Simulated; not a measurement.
The gradient vanishes at this geometry of CH3B (point group C3v).

```xyz
5

C     -0.0782    -0.0006     0.0058
B      1.4523     0.0113    -0.1077
H     -0.4938    -0.8674    -0.5396
H     -0.3809    -0.0693     1.0665
H     -0.4993     0.9260    -0.4251
```
Charge 0, spin multiplicity 1.

Task: Minimum or saddle, according to PBE-D3(BJ)/def2-TZVP, restricted?

Result: Minimum. Harmonic wavenumbers (cm⁻¹): 497, 497, 940, 1243, 1337, 1337, 2926, 3015, 3015. The finite-difference Hessian keeps the D3 coordination weights fixed. Another start of this set ends 30.9 kcal/mol lower at this level (B=C; C2v).
